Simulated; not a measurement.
W IV, 71 electrons, occupied as [Xe] 4f14 5d2.75 5f0.25 (fractional occupations, a model configuration). Calculated with a radial shooting solver on a logarithmic mesh with Libxc functionals: scalar-relativistic Kohn-Sham, exchange-only LDA, spin-polarised, spherical densities, finite nucleus; open shells are filled with parallel spins first (spin-orbit coupling, left out, can overturn this in heavy ions); Fermi nuclear charge, rms radius 5.3658 fm.

Normalised radial functions P(r) = r R(r), r in bohr:

```
   r/bohr * 5s down, o 5d up, + 6s up (the largest magnitude, 1.16, reaches the edge; | marks zero, & curves that meet)
 0.003281                             o+ *
 0.003851                             o+  *
 0.004519                             o + *
 0.005261                             o + *
 0.006173                             o + *
 0.007245                             o + *
 0.008434                             o + *
 0.009897                             o + *
  0.01161                             o + *
  0.01363                             o+ *
  0.01587                             o+ *
  0.01862                             o&
  0.02185                             &
  0.02544                           *+|o
  0.02985                          * +|o
  0.03503                        *  + |o
  0.04111                       *  +  | o
  0.04786                      *   +  | o
  0.05616                      *   +  |  o
  0.06591                        *  + |   o
  0.07673                          * +|    o
  0.09004                             +*   o
   0.1057                             | +  *o
    0.124                             |  +  o *
   0.1444                             |   +o    *
   0.1694                             |  o+    *
   0.1988                             |o+  *
   0.2314                           o*+
   0.2716                     *  o +  |
   0.3187                *     o +    |
    0.374              *     o  +     |
   0.4354                  *  o   +   |
   0.5109                       o  *  +
   0.5996                           o |   +   *
    0.698                             |  o    +         *
   0.8191                             |        &               *
   0.9613                             |       +     o            *
    1.128                             |   +            o       *
    1.313                           + |                  o*
    1.541                     +       |             *    o
    1.808               +             |       *         o
    2.105            +                |    *         o
    2.471            +                | *         o
    2.899              +              |*      o
    3.402                  +          *    o
    3.961                     +       *  o
    4.648                         +   *o
    5.455                           + *o
     6.35                            +&
    7.452                             &
    8.745                             &
    10.26                             &
    11.95                             &
    14.02                             &
```

5s down: eigenvalue -107.39 eV, 4 radial nodes at r = 0.0218, 0.0872, 0.227, 0.531 bohr, <r> = 1.06 bohr, 90 % of the charge inside 1.52 bohr. 5d up: eigenvalue -32.425 eV, 2 radial nodes at r = 0.211, 0.632 bohr, <r> = 1.75 bohr, 90 % of the charge inside 2.65 bohr. 6s up (empty): eigenvalue -29.482 eV, 5 radial nodes at r = 0.0218, 0.0871, 0.225, 0.517, 1.26 bohr, <r> = 2.57 bohr, 90 % of the charge inside 3.66 bohr.

The calculation behind this took 0.4 s on one thread (processor not recorded).
